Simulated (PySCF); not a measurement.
H$_{3}$BF$_{3}$N, charge -1, doublet, at the geometry of the source list (a state made from the parent by changing its charge; the spin is typed, not shown lowest) (in this run its highest filled SCF level lies above zero, so its values depend strongly on the basis, on diffuse functions most of all), with bond 2-1 at 2.0 times its length. Base run: B3LYP/STO-3G (PySCF).

Here is a job for PySCF.
```python
from pyscf import gto, scf, dft

mol = gto.Mole()
mol.atom = '''
    B    -0.10450000    0.52980000    0.66980000
    F     2.41050000    1.24300000    1.34240000
    F    -0.73210000   -0.22820000    1.59350000
    F    -0.85430000    1.53830000    0.17730000
    N     0.10540000   -0.53430000   -0.67550000
    H    -0.51130000   -0.22850000   -1.42320000
    H    -0.13300000   -1.47620000   -0.37730000
    H     1.07680000   -0.48730000   -0.97070000
'''
mol.basis = 'sto-3g'
mol.charge = -1
mol.spin = 1
mol.verbose = 4
mol.build()

mf = dft.UKS(mol)
mf.xc = 'b3lyp'
mf.kernel()
```

Each row names what was changed in the base input (with any setting that the change needs).

```csv
change,ΔE vs base (mEh),SCF cycles,<S^2>,outcome
base,0.000,23,0.752,converged
solver = newton,0.000,-,0.752,converged
init_guess = vsap,0.000,26,0.752,converged
diis = off; damp = 0.3 (with mf.diis_start_cycle = 200; with mf.max_cycle = 150),-,150,-,not converged
conv_tol = 1e-12,0.000,26,0.752,converged
conv_tol_grad = 1e-3,0.000,23,0.752,converged
diis_space = 12,0.000,23,0.752,converged
conv_tol_grad = 1e-7,0.000,27,0.752,converged
diis_space = 4,0.000,20,0.752,converged
diis_space = 20,0.000,31,0.752,converged
damp = 0.5; diis_start_cycle = 5,0.000,15,0.752,converged
init_guess = sap,0.000,20,0.752,converged
init_guess = huckel,0.000,17,0.752,converged
```

Open shells are given as the SCF converged; they aren't shown to be the lowest states, and a large step between rows can be another state.
